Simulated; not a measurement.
All-electron atom: Br27+ in [He] 2s2 2p4 (the NIST ground configuration). All-electron calculation, Dirac Kohn-Sham, LDA (Slater exchange, Perdew-Zunger correlation), spin-unpolarised, spherical densities, finite nucleus; open shells fill j = l - 1/2 first; Fermi nuclear charge, rms radius 4.1629 fm. Program: a radial shooting solver on a logarithmic mesh with Libxc functionals.

Unscreened Slater integrals over Kohn-Sham orbitals (eV). Large and small components are both included.

\begin{tabular}{lr}
integral & value \\ \hline
F0(2p3/2,2p3/2) & 156.24 \\
F2(2p3/2,2p3/2) & 74.652 \\
F0(2p3/2,2p1/2) & 158.01 \\
G2(2p3/2,2p1/2) & 74.409 \\
F0(2p3/2,2s1/2) & 143.26 \\
G1(2p3/2,2s1/2) & 80.911 \\
F0(2p3/2,1s1/2) & 211.82 \\
G1(2p3/2,1s1/2) & 38.714 \\
F0(2p1/2,2p1/2) & 159.86 \\
F0(2p1/2,2s1/2) & 144.55 \\
G1(2p1/2,2s1/2) & 80.324 \\
F0(2p1/2,1s1/2) & 217.60 \\
G1(2p1/2,1s1/2) & 39.832 \\
F0(2s1/2,2s1/2) & 135.03 \\
F0(2s1/2,1s1/2) & 190.13 \\
G0(2s1/2,1s1/2) & 19.213 \\
F0(1s1/2,1s1/2) & 599.60 \\
\end{tabular}

Cost: the run behind this took 0.03 s of wall time on one thread of Arm Neoverse V2. The host was shared with other jobs, which can slow a run.
